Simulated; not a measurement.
The uranium ion U14+, configuration [Xe] 4f14 5d10. Calculated with a radial shooting solver on a logarithmic mesh with Libxc functionals: scalar-relativistic Kohn-Sham, exchange-only LDA, spin-unpolarised, spherical densities, finite nucleus; Fermi nuclear charge, rms radius 5.8571 fm.

Local quantities along the radius. ELF = 1/(1 + alpha^2) is the electron localisation function; alpha = (tau - tau_W)/tau_unif compares the Pauli kinetic energy density with that of the uniform gas. tau is taken from the large components.

r (bohr),ELF,alpha
0.0006317,1.000,0.01788
0.0007237,1.000,0.01865
0.0008358,1.000,0.01961
0.0009576,1.000,0.02069
0.001106,1.000,0.02207
0.001277,0.999,0.02373
0.001463,0.999,0.02563
0.00169,0.999,0.02810
0.001936,0.999,0.03098
0.002236,0.999,0.03481
0.002562,0.998,0.03939
0.002958,0.998,0.04564
0.003417,0.997,0.05388
0.003914,0.996,0.06426
0.004521,0.994,0.07921
0.005179,0.990,0.09883
0.005981,0.984,0.1284
0.006908,0.971,0.1718
0.007914,0.949,0.2324
0.00914,0.903,0.3286
0.01047,0.823,0.4638
0.01209,0.691,0.6694
0.01397,0.531,0.9389
0.016,0.407,1.207
0.01848,0.341,1.391
0.02117,0.347,1.371
0.02445,0.424,1.165
0.02801,0.541,0.9206
0.03235,0.660,0.7169
0.03736,0.731,0.6066
0.0428,0.741,0.5918
0.04943,0.683,0.6820
0.05664,0.559,0.8881
0.06541,0.412,1.195
0.07554,0.352,1.358
0.08654,0.413,1.193
0.09995,0.561,0.8843
0.1145,0.676,0.6922
0.1322,0.701,0.6537
0.1515,0.607,0.8046
0.175,0.407,1.207
0.2021,0.304,1.512
0.2315,0.400,1.224
0.2674,0.604,0.8100
0.3063,0.710,0.6395
0.3538,0.698,0.6574
0.4086,0.559,0.8875
0.4681,0.366,1.316
0.5406,0.305,1.508
0.6193,0.459,1.086
0.7153,0.671,0.7001
0.826,0.741,0.5908
0.9464,0.699,0.6565
1.093,0.551,0.9023
1.252,0.329,1.428
1.446,0.118,2.729
1.657,0.028,5.939
1.913,0.004,16.54
2.21,0.000,58.61
2.532,0.000,250.8

On this mesh the ELF has minima near r = 0.018, 0.076, 0.20, 0.54 bohr, which separate the shells, and maxima near 0.043 (0.74), 0.13 (0.70), 0.31 (0.71), 0.83 (0.74).

Run time: the run behind this took 10 s (wall time) on one thread (processor not recorded).
